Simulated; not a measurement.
Reaction (ligand exchange at the Hf–N bond): `O=C=[N][Hf]([OH])([OH])[OH]` + NH₃ → `[NH2][Hf]([OH])([OH])[OH]` + `N=C=O`

Computed with an electronic-structure code on PBE0-D4/def2-TZVP structures; ΔE is electronic, products minus reactants. CCSD(T)/CBS adds triple-zeta CCSD(T) − MP2 to the extrapolated MP2 energy (def2 sets, frozen cores). This one scheme is used for every species. def2 core potentials past Kr. For Hf outer-core shells are correlated without core-valence functions, which leaves a few kJ/mol of doubt a bond. Each species was taken in one conformer, which may not be the lowest.

`O=C=[N][Hf]([OH])([OH])[OH]`:

```xyz
10

O     0.187    2.131   -3.317
C     0.132    1.500   -2.335
N     0.076    0.853   -1.329
Hf   -0.023   -0.260    0.404
O    -1.841   -0.277    1.020
O     0.567   -2.046    0.021
O     1.118    0.550    1.719
H    -2.703   -0.599    1.263
H     1.089   -2.842    0.038
H     1.398    0.989    2.515
```

NH₃:

```xyz
4

N     0.069   -0.256    0.095
H     0.764    0.436    0.345
H    -0.017   -0.240   -0.914
H    -0.815    0.061    0.474
```

`[NH2][Hf]([OH])([OH])[OH]`:

```xyz
10

N    -1.267    1.055    0.661
Hf    0.156   -0.208   -0.079
O    -0.702   -1.285   -1.441
O     0.864   -1.201    1.425
O     1.612    0.784   -0.903
H    -2.090    1.367    0.166
H    -1.302    1.410    1.606
H    -0.742   -1.844   -2.209
H     1.507   -1.719    1.897
H     1.963    1.642   -1.122
```

`N=C=O`:

Cartesian coordinates in Å:
```
N 0.183 0.655 -0.351
C -0.339 -0.349 0.072
O -0.952 -1.278 0.400
H 1.108 0.972 -0.121
```

```json
{"level": "CCSD(T)/def2-SVP", "ΔE (eV)": "0.98"}
{"level": "CCSD/CBS(def2)", "ΔE (eV)": "0.92"}
```

Problem. What does CCSD(T)/CBS give? (An estimate is asked.)

Solution. Computed: +0.90 eV. The listed levels differ from it by 0.08, 0.02 eV.

Largest T1 diagnostic among the species: 0.018.

From r2SCAN to r2SCAN0 (25 % exact exchange), in def2-TZVPP and without D4, ΔE moves by +0.04 eV. Leaving LDA and LC-ωPBE aside and taking each functional with its dispersion term where it has one, the values, not all of them listed here, spread over 0.15 eV, from PBE-D4 to BHLYP-D4. LDA lies −0.03 eV from PBE without D4.

CCSD(T)/CBS has its own doubt, a few kJ/mol and more with outer-core shells, so smaller differences from it don't rank the levels.

Wall-clock times of runs on species here (4 to 10 atoms): PBE-D4/def2-TZVPP single point (4 runs), 1.1 to 3.8 s each on 2 to 4 threads; PBE0-D4/def2-TZVPP single point (4 runs), 0.46 to 4.4 s each on 2 to 4 threads; LC-wPBE/def2-TZVPP single point (3 runs), 0.75 to 3.9 s each on 2 to 4 threads; CCSD(T)/def2-TZVPP single point (4 runs), 1.6 s to 4.6 min each on 2 to 4 threads, plus one NVIDIA H100 GPU for one of the runs; PBE0-D4/def2-TZVP relaxation (4 runs), 2.4 to 76 s each on 2 to 4 threads; PBE0-D4/def2-TZVP vibrational analysis (4 runs), 7.5 s to 4.1 min each on 2 to 4 threads. They ran on various AMD EPYC and Arm Neoverse processors (where recorded). Some hosts and some GPUs were shared with other jobs. The program was a development build.
